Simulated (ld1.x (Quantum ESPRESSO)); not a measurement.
# Plane-wave convergence, TM potential for Mo

```
Element                 : Mo
Generator               : ld1.x (Quantum ESPRESSO) 7.5
Type                    : norm-conserving Troullier–Martins (Kleinman–Bylander form)
Functional              : LDA (PZ)
Relativity              : scalar-relativistic
Frozen core             : [Ar] 3d10
Valence charge          : 14
Reference configuration : 4s2 4p6 4d4 5s2 5p0
Partial waves           : 4s (bound): rc 1.00 bohr; 4p (bound): rc 1.20 bohr; 4d (bound): rc 1.85 bohr
Local potential         : the d channel
Core correction         : Bessel-smoothed model core inside 0.65 bohr
```

Occupied shells without a wave of their own: 5s. They enter only through the test configuration that unscreens the potential, and ld1.x also counts them in the model core charge.

The pseudo-atom Hamiltonian at the reference potential is diagonalised in spherical Bessel functions j_l(qr) that vanish at 20 bohr, with q² up to the cutoff. All-electron valence levels (Ry): 4s -4.9329, 5s -0.3735, 4p -3.0242, 5p -0.1138, 4d -0.4262.

Problem. How do the lowest levels (Ry) of each channel move with the cutoff, and are there ghosts?

Solution.

```json
{"cutoff (Ry)": "8", "s #1": "-4.1404", "s #2": "-0.2956", "p #1": "-2.3588", "p #2": "-0.0706", "p #3": "0.0571", "d #1": "-0.0582", "d #2": "0.0688", "f #1": "0.1085", "f #2": "0.2265", "Σ f·Δε (mRy)": "7199.5"}
{"cutoff (Ry)": "21", "s #1": "-4.6075", "s #2": "-0.3332", "p #1": "-2.9567", "p #2": "-0.1099", "p #3": "0.0483", "d #1": "-0.3567", "d #2": "0.0575", "f #1": "0.1085", "f #2": "0.2265", "Σ f·Δε (mRy)": "1408.9"}
{"cutoff (Ry)": "45", "s #1": "-4.8995", "s #2": "-0.3664", "p #1": "-3.0079", "p #2": "-0.1124", "p #3": "0.0479", "d #1": "-0.4258", "d #2": "0.0565", "f #1": "0.1085", "f #2": "0.2265", "Σ f·Δε (mRy)": "174.5"}
{"cutoff (Ry)": "70", "s #1": "-4.9117", "s #2": "-0.3679", "p #1": "-3.0224", "p #2": "-0.1133", "p #3": "0.0477", "d #1": "-0.4261", "d #2": "0.0565", "f #1": "0.1085", "f #2": "0.2265", "Σ f·Δε (mRy)": "59.2"}
{"cutoff (Ry)": "120", "s #1": "-4.9315", "s #2": "-0.3705", "p #1": "-3.0240", "p #2": "-0.1134", "p #3": "0.0477", "d #1": "-0.4262", "d #2": "0.0565", "f #1": "0.1085", "f #2": "0.2265", "Σ f·Δε (mRy)": "4.6"}
{"cutoff (Ry)": "230", "s #1": "-4.9328", "s #2": "-0.3707", "p #1": "-3.0242", "p #2": "-0.1134", "p #3": "0.0477", "d #1": "-0.4262", "d #2": "0.0565", "f #1": "0.1085", "f #2": "0.2265", "Σ f·Δε (mRy)": "0.2"}
{"cutoff (Ry)": "400", "s #1": "-4.9329", "s #2": "-0.3707", "p #1": "-3.0242", "p #2": "-0.1134", "p #3": "0.0477", "d #1": "-0.4262", "d #2": "0.0565", "f #1": "0.1085", "f #2": "0.2265", "Σ f·Δε (mRy)": "0.0"}
```

Result: no extra level below or beside the all-electron valence levels (s, p, d, f tested); 10 mRy is reached at 110 Ry and 1 mRy at 180 Ry.

ld1.x takes every shell without a wave as core, so the model core holds the 5s electrons as well and exchange and correlation see them twice. This cancels in the reference configuration, but the file is broken for other ones, and its errors say nothing about a proper core correction. Its largest configuration-test error is -706 meV.

The calculation behind this took 2.1 s of wall time on one thread (processor not recorded).
